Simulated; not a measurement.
Program: an electronic-structure code. Geometries: PBE0-D4/def2-TZVP. ΔE: electronic, gas phase. CBS: MP2 limit from def2 TZ/QZ plus the TZ coupled-cluster correction, frozen cores. This one scheme is used for every species. DFT in def2-TZVPP. Elements past krypton have def2 core potentials. For Te outer-core shells are correlated without core-valence functions, which leaves a few kJ/mol of doubt a bond. Each species was taken in one conformer, which may not be the lowest.

Consider the substitution at a C–Cl bond: `N=C([SiH3])Cl` + H₂Te → `N=C([SiH3])[TeH]` + HCl.

`N=C([SiH3])Cl`:

```xyz
8

N    -0.463    0.274    1.667
C     0.119   -0.228    0.685
Si   -0.148    0.319   -1.107
Cl    1.305   -1.555    0.829
H    -0.204   -0.138    2.564
H    -0.623   -0.857   -1.874
H     1.159    0.772   -1.641
H    -1.145    1.413   -1.125
```

H₂Te:

Z-matrix (Å, degrees):
```
Te
H 1 1.656
H 1 1.656 2 90.4
```

`N=C([SiH3])[TeH]`:

Z-matrix (Å, degrees):
```
Si
C 1 1.892
H 1 1.484 2 109.6
H 1 1.488 2 107.2 3 -120.0
H 1 1.484 2 109.6 3 120.1
Te 2 2.131 1 117.0 3 -60.0
N 2 1.264 1 126.8 3 120.0
H 6 1.660 2 92.6 1 0.0
H 7 1.022 2 111.8 1 -0.0
```

HCl:

```xyz
2

Cl   -0.292   -0.100   -0.560
H     0.292    0.100    0.560
```

| level | ΔE (kJ/mol) |
| --- | --- |
| PBE0 | 0.0 |
| SCS-MP2/def2-TZVPP | -9.0 |

What does CCSD(T)/CBS give? (An estimate is asked.)

The calculation gave: -12.0 kJ/mol. The listed levels differ from it by 12.0, 3.0 kJ/mol.

Largest T1 diagnostic among the species: 0.013.

The D4 term adds −7.4 kJ/mol with B3LYP and −4.0 kJ/mol with PBE0; it sums over pairs of atoms, weighted by their polarisabilities, and B3LYP, whose exchange is more repulsive, gets the larger term. In def2-TZVPP, CCSD(T) changes the Hartree–Fock value by −15.7 kJ/mol (the triples alone add −1.7 kJ/mol) and MP2 changes it by −21.0 kJ/mol.

B3LYP here is the variant with VWN-RPA as its local correlation; programs differ in this.

CCSD(T)/CBS has its own doubt, a few kJ/mol and more with outer-core shells, so smaller differences from it don't rank the levels.

Wall-clock times of runs on species here (2 to 9 atoms): PBE0-D4/def2-TZVP vibrational analysis (3 runs), 1.5 s to 4.1 min each on 2 threads; PBE0-D4/def2-TZVPP single point (4 runs), 0.2 to 8.6 s each on 2 to 4 threads; PBE0-D4/def2-TZVP relaxation (4 runs), 0.65 to 54 s each on 2 to 4 threads; CCSD(T)/def2-TZVPP single point (4 runs), 0.25 s to 2.1 min each on 2 to 4 threads. They ran on Arm Neoverse V1 or Intel Xeon at 2.5 GHz (where recorded). Some hosts were shared, and the program was a development build.
